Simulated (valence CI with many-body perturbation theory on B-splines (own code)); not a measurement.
# Energy levels of Fr⁸¹⁺

Calculated by relativistic CI+MBPT: four valence electrons over a frozen Dirac-Fock core [He], a basis of 11 s, 11 p, 10 d, 8 f, 5 g, 2 h functions for each j, with the one-electron correlation potential Σ1 (screened to all orders), the two-electron term Σ2, the three-electron term Σ3, Breit, model QED; selected single and double excitations, second order for the rest, scaled by the run's own slope (own B-spline code, finite nucleus).

The last digits are not significant, and no measured levels were compared; by estimate large intervals hold to a few tenths of a per cent, small ones and those within an open d or f shell to about a per cent. Among the levels kept, up to 1100 cm⁻¹ of a level comes from second order outside the variational space, and about a tenth of that is noise between levels of different J, which matters for small intervals.

Levels 91 to 135 of 172, with energies above the lowest level, (2s^2 2p1/2^2) J=0. "Leading %" is the weight of the configuration and term that name the level; weights of strongly mixed levels are sums over their largest components and can fall short. In the jj column 3d3/2^4 stands for four electrons in 3d with j = 3/2.

| No. | Configuration | Term | J | E (eV) | Leading % | Leading jj | g |
| --- | --- | --- | --- | --- | --- | --- | --- |
| 91 | 2s 2p2 3p | 3D° | 3 | 19938 | 47 | 2s 2p1/2 2p3/2 3p3/2 (98 %) | 1.157 |
| 92 | 2s 2p2 3d | 3D | 3 | 19945 | 33 | 2s 2p1/2 2p3/2 3d3/2 (99 %) | 1.212 |
| 93 | 2s 2p2 3d | 3D | 2 | 19954 | 35 | 2s 2p1/2 2p3/2 3d3/2 (100 %) | 1.282 |
| 94 | 2s 2p2 3p | 3P° | 0 | 19956 | 79 | 2s 2p1/2 2p3/2 3p3/2 (100 %) |  |
| 95 | 2s 2p2 3p | 1D° | 2 | 19960 | 43 | 2s 2p1/2 2p3/2 3p3/2 (99 %) | 1.082 |
| 96 | 2s 2p2 3p | 3S° | 1 | 19962 | 33 | 2s 2p1/2 2p3/2 3p3/2 (99 %) | 1.368 |
| 97 | 2s 2p2 3d | 3P | 1 | 19966 | 34 | 2s 2p1/2 2p3/2 3d3/2 (100 %) | 1.700 |
| 98 | 2s 2p2 3p | 3P° | 1 | 19970 | 49 | 2s 2p1/2 2p3/2 3p3/2 (98 %) | 1.167 |
| 99 | 2s 2p2 3d | 3F | 2 | 20025 | 69 | 2s 2p1/2 2p3/2 3d3/2 (98 %) | 0.829 |
| 100 | 2s 2p2 3d | 3G | 3 | 20028 | 48 | 2s 2p1/2 2p3/2 3d3/2 (100 %) | 0.874 |
| 101 | 2s 2p2 3d | 3D | 1 | 20035 | 38 | 2s 2p1/2 2p3/2 3d3/2 (98 %) | 0.666 |
| 102 | 2s 2p2 3d | 3F | 2 | 20056 | 31 | 2s 2p1/2 2p3/2 3d3/2 (99 %) | 0.967 |
| 103 | 2s 2p2 3d | 3D | 1 | 20056 | 49 | 2s 2p1/2 2p3/2 3d3/2 (98 %) | 0.896 |
| 104 | 2s 2p2 3d | 3P | 0 | 20067 | 79 | 2s 2p1/2 2p3/2 3d3/2 (100 %) |  |
| 105 | 2s 2p2 3d | 5D | 4 | 20102 | 44 | 2s 2p1/2 2p3/2 3d5/2 (100 %) | 1.355 |
| 106 | 2s 2p2 3d | 3P | 2 | 20134 | 29 | 2s 2p1/2 2p3/2 3d5/2 (99 %) | 1.305 |
| 107 | 2s 2p2 3d | 3F | 3 | 20138 | 39 | 2s 2p1/2 2p3/2 3d5/2 (99 %) | 1.296 |
| 108 | 2s 2p2 3d | 3G | 5 | 20144 | 64 | 2s 2p1/2 2p3/2 3d5/2 (100 %) | 1.231 |
| 109 | 2s 2p2 3d | 3D | 1 | 20161 | 47 | 2s 2p1/2 2p3/2 3d5/2 (98 %) | 1.039 |
| 110 | 2s 2p2 3d | 3D | 3 | 20175 | 58 | 2s 2p1/2 2p3/2 3d5/2 (99 %) | 1.236 |
| 111 | 2s 2p2 3d | 3F | 4 | 20178 | 60 | 2s 2p1/2 2p3/2 3d5/2 (99 %) | 1.194 |
| 112 | 2s 2p2 3d | 1D | 2 | 20186 | 37 | 2s 2p1/2 2p3/2 3d5/2 (98 %) | 1.134 |
| 113 | 2s 2p2 3d | 1P | 1 | 20202 | 42 | 2s 2p1/2 2p3/2 3d5/2 (97 %) | 0.969 |
| 114 | 2s 2p2 3d | 3P | 0 | 20211 | 54 | 2s 2p1/2 2p3/2 3d5/2 (98 %) |  |
| 115 | 2s 2p2 3d | 3D | 3 | 20250 | 41 | 2s 2p1/2 2p3/2 3d5/2 (95 %) | 1.230 |
| 116 | 2s 2p2 3d | 3F | 4 | 20257 | 47 | 2s 2p1/2 2p3/2 3d5/2 (100 %) | 1.102 |
| 117 | 2s 2p2 3d | 3P | 2 | 20274 | 51 | 2s 2p1/2 2p3/2 3d5/2 (98 %) | 1.222 |
| 118 | 2s 2p2 3d | 1F | 3 | 20275 | 43 | 2s 2p1/2 2p3/2 3d5/2 (99 %) | 1.062 |
| 119 | 2s 2p2 3d | 3P | 1 | 20276 | 43 | 2s 2p1/2 2p3/2 3d5/2 (99 %) | 1.414 |
| 120 | 2s 2p2 3d | 3D | 2 | 20280 | 42 | 2s 2p1/2 2p3/2 3d5/2 (100 %) | 1.103 |
| 121 | 2p3 3p | 3D | 3 | 20318 | 48 | 2p1/2^2 2p3/2 3p3/2 (93 %) | 1.295 |
| 122 | 2p3 3p | 3P | 1 | 20318 | 33 | 2p1/2^2 2p3/2 3p3/2 (96 %) | 1.303 |
| 123 | 2p3 3p | 3P | 2 | 20354 | 44 | 2p1/2^2 2p3/2 3p3/2 (96 %) | 1.294 |
| 124 | 2p3 3p | 3P | 0 | 20387 | 67 | 2p1/2^2 2p3/2 3p3/2 (98 %) |  |
| 125 | 2p3 3d | 3D° | 2 | 20408 | 33 | 2p1/2^2 2p3/2 3d3/2 (99 %) | 1.022 |
| 126 | 2p3 3d | 3F° | 3 | 20416 | 27 | 2p1/2^2 2p3/2 3d3/2 (98 %) | 1.044 |
| 127 | 2p3 3d | 3D° | 1 | 20423 | 36 | 2p1/2^2 2p3/2 3d3/2 (99 %) | 1.047 |
| 128 | 2p3 3d | 3P° | 0 | 20430 | 65 | 2p1/2^2 2p3/2 3d3/2 (99 %) |  |
| 129 | 2p3 3d | 3F° | 4 | 20628 | 52 | 2p1/2^2 2p3/2 3d5/2 (99 %) | 1.222 |
| 130 | 2p3 3d | 3D° | 2 | 20644 | 33 | 2p1/2^2 2p3/2 3d5/2 (99 %) | 1.202 |
| 131 | 2p3 3d | 3D° | 3 | 20662 | 48 | 2p1/2^2 2p3/2 3d5/2 (98 %) | 1.201 |
| 132 | 2p3 3d | 3D° | 1 | 20680 | 30 | 2p1/2^2 2p3/2 3d5/2 (99 %) | 1.086 |
| 133 | 2s2 2p 4s | 3P° | 0 | 20689 | 100 | 2s^2 2p1/2 4s (100 %) |  |
| 134 | 2s2 2p 4s | 3P° | 1 | 20691 | 67 | 2s^2 2p1/2 4s (100 %) | 1.289 |
| 135 | 2s2 2p 4p | 3D | 1 | 20737 | 74 | 2s^2 2p1/2 4p1/2 (100 %) | 0.621 |

Time and hardware: the calculation behind this took 1.8 min on one thread of Arm Neoverse V1. The host was shared, so the time is rough.
